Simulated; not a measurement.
C2H6B2 can be A, `BB1CC1`, or B, `CC1BB1`.

Isolated molecules relaxed with PBE0-D4/def2-TZVP; ΔE leaves out vibrations. CCSD(T)/CBS adds triple-zeta CCSD(T) − MP2 to the extrapolated MP2 energy (def2 sets, frozen cores). Functionals use def2-TZVPP. B3LYP here is the variant with VWN-RPA as its local correlation; programs differ in this. Close contacts that the SMILES don't draw, and that count in the energies: H···B 1.47 Å in `CC1BB1`.

Q: Which isomer does CCSD(T)/CBS put lower? Give the gap. (An estimate is asked.)

A: the program gave: A, by 37.1 kJ/mol.

Q: Give E(B) − E(A) in kJ/mol with PBE-D4, ωB97M-V, LDA (SPW92), MP2/def2-TZVPP, B3LYP-D4, PBE0-D4, HF/def2-TZVPP. (Estimate.)

A: The calculation gave: PBE-D4 36.9, ωB97M-V 41.2, LDA (SPW92) 15.4, MP2/def2-TZVPP 27.3, B3LYP-D4 60.7, PBE0-D4 38.6, HF/def2-TZVPP 95.6. None reverses the order clearly.

Q: Does the order hold for the free energy at 298.15 K (harmonic terms from PBE0-D4)? (Best estimate.)

A: the program gave: Yes: G(B) − G(A) = +44.1 kJ/mol.

Largest T1 diagnostic: 0.014.

Leaving LDA and LC-ωPBE aside and taking each functional with its dispersion term where it has one, the values, not all of them listed here, spread over 32.3 kJ/mol, from PBE-QIDH to BHLYP-D4. LDA lies −22.9 kJ/mol from PBE without D4. In def2-TZVPP, CCSD(T) changes the Hartree–Fock value by −56.4 kJ/mol (the triples alone add −10.1 kJ/mol) and MP2 changes it by −68.3 kJ/mol.

Wall times of runs on species here (10 atoms): PBE0-D4/def2-TZVPP single point (2 runs), 2.3 to 2.7 s each; BHLYP-D4/def2-TZVPP single point (2 runs), 2.6 to 2.9 s each; wB97M-V/def2-TZVPP single point (2 runs), 8 to 12 s each; PBE0-D4/def2-TZVP vibrational analysis (2 runs), 1.7 to 2 min each. They ran on 2 threads of AMD EPYC 7B13 or Arm Neoverse V1. The hosts were shared, and the program was a development build.
